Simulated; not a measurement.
`[NH2][Cd][SH]` + `CN(C)[SiH2]S` → `C[N](C)[Cd][SH]` + `N[SiH2]S`  (redistribution)

Computed with an electronic-structure code on PBE0-D4/def2-TZVP structures; ΔE is electronic, products minus reactants. CCSD(T)/CBS adds triple-zeta CCSD(T) − MP2 to the extrapolated MP2 energy (def2 sets, frozen cores). Functionals use def2-TZVPP. Elements past krypton have def2 core potentials. For Cd outer-core shells are correlated without core-valence functions, which leaves a few kJ/mol of doubt a bond. Each species was taken in one conformer, which may not be the lowest.

(1) Is it downhill or uphill in electronic energy at CCSD(T)/CBS, and by how much? (Best estimate.)

(2) What do these levels give: r2SCAN-D4, PBE0-D4, ωB97M-V, B2PLYP, CCSD/def2-TZVPP, CCSD/CBS(def2)? (Best estimate.)

Largest T1 diagnostic among the species: 0.014.

Results:

(1) The program gave: Uphill: ΔE = +0.23 eV.

(2) The calculation gave: r2SCAN-D4 0.20, PBE0-D4 0.22, ωB97M-V 0.23, B2PLYP 0.19, CCSD/def2-TZVPP 0.21, CCSD/CBS(def2) 0.22 eV.

In def2-TZVPP, CCSD(T) changes the Hartree–Fock value by +0.04 eV (the triples alone add +0.01 eV) and MP2 changes it by +0.04 eV. The D4 term adds +0.03 eV with B3LYP and +0.02 eV with PBE0; it sums over pairs of atoms, weighted by their polarisabilities, and B3LYP, whose exchange is more repulsive, gets the larger term.

B3LYP here is the variant with VWN-RPA as its local correlation; programs differ in this.

Wall times of runs on species here (6 to 14 atoms): PBE0-D4/def2-TZVPP single point (4 runs), 1.2 to 4 s each on 2 to 4 threads, plus one NVIDIA H100 GPU for one of the runs; PBE0-D4/def2-TZVP vibrational analysis (2 runs), 31 to 75 s each on 2 to 4 threads. They ran on various AMD EPYC and Arm Neoverse processors. The hosts and some GPUs were shared with other jobs. The program was a development build.
